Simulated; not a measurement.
C2H6GaI⁺, that is GaMe2I with one electron fewer. The state is a doublet with charge 1. Geometry r2SCAN-D4/def2-SVP, that of the neutral singlet.

Cartesian coordinates in Å:
```
Ga -0.0916 0.0953 0.5152
C 1.7369 -0.4373 0.0663
H 2.2007 0.3321 -0.5731
H 1.7287 -1.3793 -0.5062
H 2.3529 -0.5681 0.9667
C -1.6273 0.3286 -0.6746
H -1.9203 -0.6489 -1.0924
H -1.3606 0.9818 -1.5215
H -2.4886 0.7576 -0.1440
I -0.5307 0.5382 2.9635
```

In the def2 sets I takes a core potential; there is no spin–orbit coupling.

(1) Estimate the α-spin orbital energies around the gap (eV) with PBE-D4/def2-TZVP, r2SCAN-D4/def2-TZVP, PBE0-D4/def2-TZVP.

## Answers

(1) 
```json
{"orbital": "HOMO−5", "PBE-D4/def2-TZVP": "-14.67", "r2SCAN-D4/def2-TZVP": "-15.01", "PBE0-D4/def2-TZVP": "-16.05"}
{"orbital": "HOMO−4", "PBE-D4/def2-TZVP": "-14.53", "r2SCAN-D4/def2-TZVP": "-14.87", "PBE0-D4/def2-TZVP": "-15.88"}
{"orbital": "HOMO−3", "PBE-D4/def2-TZVP": "-12.97", "r2SCAN-D4/def2-TZVP": "-13.44", "PBE0-D4/def2-TZVP": "-14.53"}
{"orbital": "HOMO−2", "PBE-D4/def2-TZVP": "-12.77", "r2SCAN-D4/def2-TZVP": "-13.10", "PBE0-D4/def2-TZVP": "-14.00"}
{"orbital": "HOMO−1", "PBE-D4/def2-TZVP": "-12.20", "r2SCAN-D4/def2-TZVP": "-12.59", "PBE0-D4/def2-TZVP": "-13.66"}
{"orbital": "HOMO", "PBE-D4/def2-TZVP": "-12.17", "r2SCAN-D4/def2-TZVP": "-12.49", "PBE0-D4/def2-TZVP": "-13.31"}
{"orbital": "LUMO", "PBE-D4/def2-TZVP": "-6.90", "r2SCAN-D4/def2-TZVP": "-6.62", "PBE0-D4/def2-TZVP": "-6.03"}
{"orbital": "LUMO+1", "PBE-D4/def2-TZVP": "-6.27", "r2SCAN-D4/def2-TZVP": "-5.99", "PBE0-D4/def2-TZVP": "-5.38"}
{"orbital": "LUMO+2", "PBE-D4/def2-TZVP": "-4.16", "r2SCAN-D4/def2-TZVP": "-3.57", "PBE0-D4/def2-TZVP": "-3.27"}
{"orbital": "LUMO+3", "PBE-D4/def2-TZVP": "-3.60", "r2SCAN-D4/def2-TZVP": "-3.05", "PBE0-D4/def2-TZVP": "-2.83"}
{"orbital": "LUMO+4", "PBE-D4/def2-TZVP": "-2.93", "r2SCAN-D4/def2-TZVP": "-2.25", "PBE0-D4/def2-TZVP": "-2.19"}
{"orbital": "LUMO+5", "PBE-D4/def2-TZVP": "-2.31", "r2SCAN-D4/def2-TZVP": "-1.52", "PBE0-D4/def2-TZVP": "-1.30"}
{"orbital": "β HOMO", "PBE-D4/def2-TZVP": "-12.01", "r2SCAN-D4/def2-TZVP": "-12.38", "PBE0-D4/def2-TZVP": "-13.11"}
{"orbital": "β LUMO", "PBE-D4/def2-TZVP": "-11.48", "r2SCAN-D4/def2-TZVP": "-11.49", "PBE0-D4/def2-TZVP": "-10.97"}
```

Wall times with 10 atoms in the input: PBE-D4/def2-TZVP single point, 4.3 s; PBE0-D4/def2-TZVP single point, 7.5 s; r2SCAN-D4/def2-TZVP single point, 10 s. They ran on 4 threads of Arm Neoverse V1. Launch command: `dft run in.yaml --threads 4 --pin off --events-out ev --progress --plain --max-ram 3916MiB`. Each time covers all that its run computed. The hosts were shared with other jobs. The program was a development build.
